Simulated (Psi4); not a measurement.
C$_{2}$H$_{5}$ (SMILES [CH2]C), doublet, geometry from GFN2-xTB.

Psi4 was given this input:
```
memory 2 GB

molecule {
0 2
  C    -0.02614715   -0.68564880   -0.01471818
  C     0.00914777    0.78429993    0.01653914
  H     0.98817534   -1.11000404   -0.01568722
  H    -0.53087951   -1.08690884    0.86435588
  H    -0.52155198   -1.05009079   -0.91400379
  H     0.10921562    1.30609826    0.94783358
  H     0.05703688    1.34899869   -0.89342413
}

set basis def2-sv(p)
set reference uks

energy('b3lyp')
print_variables()
```

Problem. What is the computed number of basis functions (B3LYP/def2-SV(P) (Psi4))?

Solution. 38

Problem. What is the computed nuclear repulsion energy (B3LYP/def2-SV(P))?

Solution. 37.2772 Eh

Problem. What is the computed dipole moment (B3LYP/def2-SV(P))?

Solution. 0.29 D

Problem. Estimate the total energy that B3LYP/def2-SV(P) returns for this input.

Solution. -79.0874 Eh

Problem. Estimate the <S^2> that B3LYP/def2-SV(P) returns for this input.

Solution. 0.754

These values belong to the state on which the SCF converged, which isn't shown to be the lowest.
